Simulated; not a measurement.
`BCBC` + NH₃ → `BCBN` + CH₄  (ligand exchange at a B–C bond)

Computed with an electronic-structure code on PBE0-D4/def2-TZVP structures; ΔE is electronic, products minus reactants. CBS: MP2 limit from def2 TZ/QZ plus the TZ coupled-cluster correction, frozen cores. This one scheme is used for every species. Functionals use def2-TZVPP. HSE06 is defined as in plane-wave codes. One conformer a species, not always the lowest.

| level | ΔE (kJ/mol) | difference from CCSD(T)/CBS |
| --- | --- | --- |
| B97M-V | -136.9 | -0.2 |
| ωB97M-V | -139.4 | -2.7 |
| PBE-QIDH | -139.3 | -2.6 |
| BLYP | -144.6 | -7.9 |
| PBE0 | -139.1 | -2.4 |
| HSE06 | -139.2 | -2.5 |
| HF/def2-SVP | -149.9 | -13.2 |
| CCSD/def2-SVP | -157.2 | -20.5 |
| MP2/def2-QZVPP | -139.2 | -2.5 |
| SCS-MP2/def2-QZVPP | -139.1 | -2.4 |
| CCSD(T)/CBS | -136.7 | 0 |

(1) What do rigid-rotor, harmonic-oscillator terms from PBE0-D4/def2-TZVP frequencies (298.15 K, 1 bar) make of the CCSD(T)/CBS value? (Best estimate.)

Largest T1 diagnostic among the species: 0.012.

Results:

(1) Computed: ΔZPE = +6.1 kJ/mol, ΔH = -132.5 kJ/mol, ΔS = -18 J/(mol·K), ΔG = -127.1 kJ/mol. Modes under 50 cm⁻¹ make the entropy rough.

Leaving LDA and LC-ωPBE aside and taking each functional with its dispersion term where it has one, the values, not all of them listed here, spread over 7.3 kJ/mol, from CAM-B3LYP-D4 to B97M-V. LDA lies −6.2 kJ/mol from PBE without D4. At CCSD(T), def2-SVP lies −22.3 kJ/mol from the extrapolated value and def2-TZVPP −2.7 kJ/mol.

CCSD(T)/CBS has its own doubt, a few kJ/mol and more with outer-core shells, so smaller differences from it don't rank the levels.

Wall times of runs on species here (4 to 12 atoms): PBE0-D4/def2-TZVPP single point (4 runs), 0.25 to 4 s each; LC-wPBE/def2-TZVPP single point (3 runs), 0.75 to 3.8 s each; CCSD(T)/def2-QZVPP single point (2 runs), 4.8 to 10 s each; PBE0-D4/def2-TZVP vibrational analysis (4 runs), 1.7 s to 3.3 min each. They ran on 2 threads of AMD EPYC 7R13 or Arm Neoverse V1 (where recorded). Some hosts were shared with other jobs. The program was a development build.
